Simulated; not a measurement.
Results of a calculation; reference values are marked as such.
U XXXI, configuration [Kr] 4d10 4f14 5s2 (the NIST ground configuration). Code: a radial shooting solver on a logarithmic mesh with Libxc functionals. Model: Dirac Kohn-Sham, LB94 model potential, spin-unpolarised, spherical densities, finite nucleus; Fermi nuclear charge, rms radius 5.8571 fm.

Normalised radial functions P(r) = r R(r) (large component), r in bohr:

| r | 4p3/2 | 4d5/2 |
|---|---|---|
| 0.001046 | 0.0068 | 0.0000 |
| 0.001188 | 0.0085 | 0.0001 |
| 0.001351 | 0.0108 | 0.0001 |
| 0.001535 | 0.0136 | 0.0001 |
| 0.001745 | 0.0172 | 0.0002 |
| 0.001999 | 0.0219 | 0.0002 |
| 0.002272 | 0.0275 | 0.0003 |
| 0.002582 | 0.0345 | 0.0005 |
| 0.002935 | 0.0432 | 0.0007 |
| 0.003336 | 0.0539 | 0.0010 |
| 0.003791 | 0.0671 | 0.0015 |
| 0.004343 | 0.0845 | 0.0022 |
| 0.004936 | 0.1045 | 0.0031 |
| 0.00561 | 0.1288 | 0.0044 |
| 0.006377 | 0.1580 | 0.0063 |
| 0.007247 | 0.1927 | 0.0089 |
| 0.008237 | 0.2338 | 0.0126 |
| 0.009362 | 0.2816 | 0.0177 |
| 0.01073 | 0.3401 | 0.0253 |
| 0.01219 | 0.4024 | 0.0352 |
| 0.01385 | 0.4710 | 0.0486 |
| 0.01575 | 0.5443 | 0.0668 |
| 0.0179 | 0.6197 | 0.0912 |
| 0.02034 | 0.6931 | 0.1233 |
| 0.0233 | 0.7624 | 0.1681 |
| 0.02649 | 0.8115 | 0.2224 |
| 0.0301 | 0.8355 | 0.2906 |
| 0.03421 | 0.8237 | 0.3742 |
| 0.03889 | 0.7649 | 0.4738 |
| 0.0442 | 0.6494 | 0.5885 |
| 0.05063 | 0.4577 | 0.7231 |
| 0.05755 | 0.2127 | 0.8543 |
| 0.06541 | -0.0844 | 0.9784 |
| 0.07434 | -0.4109 | 1.0795 |
| 0.08449 | -0.7310 | 1.1377 |
| 0.09603 | -0.9976 | 1.1304 |
| 0.11 | -1.1630 | 1.0264 |
| 0.125 | -1.1563 | 0.8207 |
| 0.1421 | -0.9598 | 0.5052 |
| 0.1615 | -0.5721 | 0.0915 |
| 0.1836 | -0.0302 | -0.3883 |
| 0.2086 | 0.5903 | -0.8838 |
| 0.2371 | 1.1888 | -1.3330 |
| 0.2717 | 1.6864 | -1.6916 |
| 0.3088 | 1.9443 | -1.8696 |
| 0.3509 | 1.9679 | -1.8738 |
| 0.3989 | 1.7809 | -1.7176 |
| 0.4533 | 1.4497 | -1.4421 |
| 0.5152 | 1.0604 | -1.1057 |
| 0.5903 | 0.6723 | -0.7494 |
| 0.6709 | 0.3860 | -0.4652 |
| 0.7625 | 0.1936 | -0.2563 |
| 0.8667 | 0.0835 | -0.1234 |
| 0.985 | 0.0304 | -0.0511 |
| 1.119 | 0.0092 | -0.0178 |
| 1.283 | 0.0020 | -0.0047 |
| 1.458 | 0.0004 | -0.0011 |
| 1.657 | 0.0001 | -0.0002 |
| 1.883 | 0.0000 | 0.0000 |

4p3/2: eigenvalue -1832.6 eV, 2 radial nodes at r = 0.0632, 0.185 bohr, <r> = 0.351 bohr, 90 % of the charge inside 0.505 bohr. 4d5/2: eigenvalue -1536.5 eV, 1 radial node at r = 0.166 bohr, <r> = 0.356 bohr, 90 % of the charge inside 0.524 bohr.

The calculation behind this needed 0.26 s (wall time) on one thread (processor not recorded).
